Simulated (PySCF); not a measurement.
A side-by-side comparison of computed properties.

First species: ethyl vinyl sulfide, C4H8S.
Atom-mapped SMILES: `[CH2:1]=[CH:2][S:3][CH2:4][CH3:5]` (hydrogens: H6, H7 on C1; H8 on C2; H9, H10 on C4; H11, H12, H13 on C5)

Second species: C4H5B.
InChI=1S/C4H5B/c1-3-5-4-2/h1,4-5H,2H2

Levels: B3LYP/def2-SVPD for dipole moment, HOMO energy, LUMO energy, HOMO–LUMO gap, static isotropic polarisability and electronic spatial extent ⟨r²⟩ about the centre of nuclear charge; TDDFT B3LYP/def2-SVPD for lowest singlet excitation; TDA B3LYP/def2-SVPD for lowest triplet excitation (Tamm–Dancoff); ΔSCF B3LYP/def2-SVPD for vertical ionisation energy; PBE0-D3(BJ)/def2-SVP for rotational constant A and rotational constant C. Geometries: PBE0-D3(BJ)/def2-SVP. All species are isolated and taken at one optimised geometry, non-relativistic unless stated. Electronic properties by PySCF.

The conformers computed, where there is a choice (atom-mapped SMILES and torsion angles):
- `[CH2:1]=[CH:2][S:3][CH2:4][CH3:5]`: C1–C2–S3–C4 180°, C2–S3–C4–C5 180°
- `[CH:1]#[C:2][BH:3][CH:4]=[CH2:5]`: C2–B3–C4–C5 -1°

Values for the first species:

```
Dipole moment                                                     : 1.74 D
HOMO energy                                                       : -5.88 eV
LUMO energy                                                       : -0.17 eV
HOMO–LUMO gap                                                     : 5.71 eV
Lowest singlet excitation                                         : 4.98 eV
Lowest triplet excitation (Tamm–Dancoff)                          : 3.66 eV
Static isotropic polarisability                                   : 75.7 au
Vertical ionisation energy                                        : 8.10 eV
Electronic spatial extent ⟨r²⟩ about the centre of nuclear charge : 739 bohr²
Rotational constant A                                             : 16.598 GHz
Rotational constant C                                             : 1.698 GHz
```

Estimate the same properties for the second species, and the change in each.

```csv
property,first,second,second less first
dipole moment,1.74 D,1.30 D,-0.44 D
HOMO energy,-5.88 eV,-7.71 eV,-1.83 eV
LUMO energy,-0.17 eV,-2.60 eV,-2.43 eV
HOMO–LUMO gap,5.71 eV,5.11 eV,-0.60 eV
lowest singlet excitation,4.98 eV,3.83 eV,-1.15 eV
lowest triplet excitation (Tamm–Dancoff),3.66 eV,3.31 eV,-0.35 eV
static isotropic polarisability,75.7 au,63.8 au,-11.9 au
vertical ionisation energy,8.10 eV,10.03 eV,+1.93 eV
electronic spatial extent ⟨r²⟩ about the centre of nuclear charge,739 bohr²,478 bohr²,-261 bohr²
rotational constant A,16.598 GHz,12.794 GHz,-3.804 GHz
rotational constant C,1.698 GHz,2.557 GHz,+0.859 GHz
```

On the first: The polarisability is 11.22 Å³ as a volume (1 au = 0.148185 Å³), or 1.58 au for each of the 48 electrons. The vertical singlet–triplet gap S1 − T1 is 1.32 eV (TDDFT singlet less Tamm–Dancoff triplet; S1: HOMO→LUMO+1, weight 0.90; T1: HOMO→LUMO, weight 0.92).

On the second: The ΔSCF ionisation energy exceeds −ε(HOMO) by 2.32 eV with B3LYP; the lowest state found was started with its hole in HOMO−1. S1 lies 1.28 eV below the HOMO–LUMO gap; its leading configuration is HOMO→LUMO, weight 0.98.

Wall times with 10 to 13 atoms in the input: PBE0-D3(BJ)/def2-SVP geometry optimisation (2 runs), 19 to 36 s each; TDDFT B3LYP/def2-SVPD (2 runs), 45 s to 1.7 min each. They ran on one thread (processor not recorded). Each time covers all that its run computed.
